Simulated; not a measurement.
Input:

Input:
```yaml
crystal:
  periodic: [false, false, false]
  atoms:
    - {symbol: Si, position_ang: [0.01529876, 0.01273124, 0.57681924]}
    - {symbol: F, position_ang: [1.02401244, -0.69021782, -0.46109671]}
    - {symbol: F, position_ang: [-1.04781051, 0.67041367, -0.43617766]}
basis:
  gaussian:
    orbitals: def2-TZVP
hamiltonian:
  xc: {name: PBE}
relax: {f_tol: 0.003, max_steps: 100}
```

Question: Which total energy does the run end on?

Answer: -489.04039 Eh (PBE/def2-TZVP). The basis has 99 functions.
